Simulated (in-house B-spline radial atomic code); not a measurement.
Settings and results of a run for At+ (with a hole in an inner shell). Level of theory: Dirac-Kohn-Sham relativistic LDA, spherical fractional occupations, Fermi nucleus of rms radius 5.53912 fm; calculated with a radial B-spline atomic code at the basis-set limit.

Command:
```bash
python run_scf.py task.json out
```
Settings (nuclear radius in fm, mass in u):
```
Z                85
configuration    1s1 2s2 2p6 3s2 3p6 3d10 4s2 4p6 4d10 4f14 5s2 5p6 5d10 6s2 6p5
hamiltonian      dirac
method           lda_x_rel,vwn
spin_polarised   False
nucleus          fermi
rms_radius       5.53912
atomic_mass      209.98715
speed_of_light   137.035999084
```

Output (hartree, bohr):
```
 radial grid: 80 intervals, B-splines of order 8, outer radius 60 bohr

 iter        energy (Eh)    residual
    1      -19337.967927    8.31e-01
    2      -19338.764493    1.97e-01
    3      -19339.614388    2.42e-02
    4      -19339.627835    1.19e-02
    5      -19339.629566    2.35e-03
    6      -19339.629728    5.73e-04
    7      -19339.629742    1.52e-04
    8      -19339.629742    2.50e-05
    9      -19339.629742    2.07e-06
   10      -19339.629742    3.88e-08

 total energy                    -19339.62974
 kinetic                           22374.2350
 electron-nucleus                 -49766.5775
 Hartree                            8393.5616
 exchange-correlation               -340.8487

 first-order corrections (not in the total)
   Gaunt                            18.9002
   retardation                      -2.2289
   frequency dependence             -0.3636
   self-energy                      14.9730
   Uehling                          -3.2136
   Wichmann-Kroll                    0.1552
   recoil                            0.0316

 orbital      occ     eigenvalue          <r>       <r^2>       <1/r>       <r^4>       r_max    small
 1s1/2      1.000     -3545.4249    0.0152777 0.000324604     107.139  2.9372e-07    0.009309  1.06e-01
 2s1/2      2.000      -648.3469    0.0632133  0.00479785     26.8544 4.06691e-05      0.0543  2.49e-02
 2p1/2      2.000      -628.0933    0.0514091  0.00332346     26.9267 2.33225e-05     0.03922  2.52e-02
 2p3/2      4.000      -529.8592    0.0606719  0.00448297     20.9967 3.94194e-05     0.04727  2.19e-02
 3s1/2      2.000      -159.4678     0.163956   0.0309016     9.86053  0.00144627      0.1524  8.48e-03
 3p1/2      2.000      -149.2602     0.154042   0.0277527     9.80779  0.00122497      0.1411  8.48e-03
 3p3/2      4.000      -127.0317     0.170831   0.0339031     8.24544  0.00179907      0.1573  7.52e-03
 3d3/2      4.000      -109.0421     0.147712    0.025605     8.16253  0.00115535      0.1214  7.43e-03
 3d5/2      6.000      -104.2879     0.152825   0.0272796     7.81919    0.001296      0.1258  7.18e-03
 4s1/2      2.000       -38.2211     0.359283    0.145869     4.21604   0.0306161      0.3406  2.99e-03
 4p1/2      2.000       -33.5498     0.357871    0.145896      4.1228   0.0313788      0.3361  2.91e-03
 4p3/2      4.000       -27.9513     0.392676    0.175221     3.57909   0.0450593      0.3684  2.54e-03
 4d3/2      4.000       -20.0042     0.392841    0.178112     3.39734   0.0495274      0.3573  2.34e-03
 4d5/2      6.000       -18.9389      0.40384    0.187989     3.27629   0.0550658       0.367  2.24e-03
 4f5/2      6.000        -8.4704     0.404212    0.193536     2.97586   0.0699436      0.3181  1.90e-03
 4f7/2      8.000        -8.2115         0.41    0.199003     2.93002   0.0738766      0.3225  1.86e-03
 5s1/2      2.000        -7.6206     0.774371    0.671269     1.81135    0.640247      0.7252  8.78e-04
 5p1/2      2.000        -5.8897     0.813589    0.744768     1.70183    0.806166      0.7509  7.94e-04
 5p3/2      4.000        -4.7089     0.896881    0.905035     1.50133     1.19483      0.8239  6.71e-04
 5d3/2      4.000        -2.1460      1.05644     1.27743      1.2512     2.58866      0.9208  4.85e-04
 5d5/2      6.000        -1.9828      1.09116     1.36355     1.20582     2.96154       0.948  4.57e-04
 6s1/2      2.000        -1.1209      1.84987     3.84054    0.705767     21.8211        1.65  1.73e-04
 6p1/2      1.667        -0.6994      2.15105     5.23806    0.600547     42.3815       1.859  1.26e-04
 6p3/2      3.333        -0.5548      2.43422     6.71025    0.523028     69.7898       2.092  9.75e-05
```

Run time, properties included: 2.1 s on 1 thread of Arm Neoverse N1, on a shared host.

For the Dirac Hamiltonian the kinetic term is c α·p + (β - 1)c².
